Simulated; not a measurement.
Consider the cleavage of the Ge–Si bond: `[CH3][GeH]([F])[SiH3]` + NH₃ → `[CH3][GeH]([NH2])[F]` + SiH₄.

Isolated molecules relaxed with PBE0-D4/def2-TZVP; ΔE leaves out vibrations. CCSD(T)/CBS adds triple-zeta CCSD(T) − MP2 to the extrapolated MP2 energy (def2 sets, frozen cores). This one scheme is used for every species. Functionals use def2-TZVPP. For Ge outer-core shells are correlated without core-valence functions, which leaves a few kJ/mol of doubt a bond. Scalar relativity is left out up to krypton. One conformer a species, not always the lowest.

`[CH3][GeH]([F])[SiH3]`:

Cartesian coordinates in Å:
```
C -0.652 -1.140 -1.257
Ge 0.702 -0.403 -0.073
F 1.916 0.304 -1.129
Si -0.046 1.376 1.333
H -1.111 -0.345 -1.845
H -1.427 -1.644 -0.676
H -0.193 -1.863 -1.933
H 1.447 -1.516 0.693
H -0.673 2.438 0.504
H 1.094 1.945 2.096
H -1.058 0.847 2.287
```

NH₃:

```xyz
4

N    -0.185    0.052    0.206
H     0.213    0.905   -0.167
H     0.587   -0.519    0.529
H    -0.615   -0.439   -0.568
```

`[CH3][GeH]([NH2])[F]`:

Z-matrix (Å, degrees):
```
C
Ge 1 1.931
H 1 1.090 2 110.0
H 1 1.091 2 109.7 3 119.4
H 1 1.090 2 110.3 3 -120.6
N 2 1.817 1 110.4 3 -177.0
F 2 1.757 1 105.4 3 -57.5
H 2 1.534 1 117.1 3 58.4
H 6 1.010 2 115.9 1 52.1
H 6 1.010 2 115.8 1 -177.9
```

SiH₄:

```xyz
5

Si    0.000    0.000    0.000
H     1.400   -0.249   -0.425
H    -0.061    1.255    0.791
H    -0.474   -1.134    0.833
H    -0.866    0.129   -1.199
```

(1) Is it downhill or uphill in electronic energy at CCSD(T)/CBS, and by how much? (An estimate is asked.)

(2) What do these levels give: revPBE-D4, BLYP-D4, PBE0-D4, B2PLYP, RPA@PBE/def2-TZVPP, SCS-MP2/def2-TZVPP? (Best estimate.)

Largest T1 diagnostic among the species: 0.012.

## Answers

(1) The program gave: Downhill: ΔE = -15.1 kJ/mol.

(2) The program gave: revPBE-D4 -2.6, BLYP-D4 -9.0, PBE0-D4 -4.6, B2PLYP -18.6, RPA@PBE/def2-TZVPP -20.2, SCS-MP2/def2-TZVPP -26.2 kJ/mol.

Leaving LDA and LC-ωPBE aside and taking each functional with its dispersion term where it has one, the values, not all of them listed here, spread over 18.4 kJ/mol, from CAM-B3LYP-D4 to PBE-D4. LDA lies −5.4 kJ/mol from PBE without D4. At CCSD(T), def2-SVP lies −13.6 kJ/mol from the extrapolated value and def2-TZVPP −4.2 kJ/mol. In def2-TZVPP, CCSD(T) changes the Hartree–Fock value by +11.8 kJ/mol (the triples alone add +1.1 kJ/mol) and MP2 changes it by +7.3 kJ/mol.

Wall-clock times of runs on species here (4 to 11 atoms): BLYP-D4/def2-TZVPP single point (4 runs), 0.46 to 2.3 s each; LC-wPBE/def2-TZVPP single point (2 runs), 0.75 to 2.3 s each; PBE-D4/def2-TZVPP single point (4 runs), 0.6 to 2.8 s each; B3LYP-D4/def2-TZVPP single point (4 runs), 0.65 to 6 s each; PBE0-D4/def2-TZVP relaxation (4 runs), 2 to 45 s each; CCSD(T)/def2-TZVPP single point (4 runs), 1 s to 3.7 min each. They ran on 2 to 4 threads of AMD EPYC 7R13 or Arm Neoverse V1 (where recorded). Some hosts were shared with other jobs. The program was a development build.
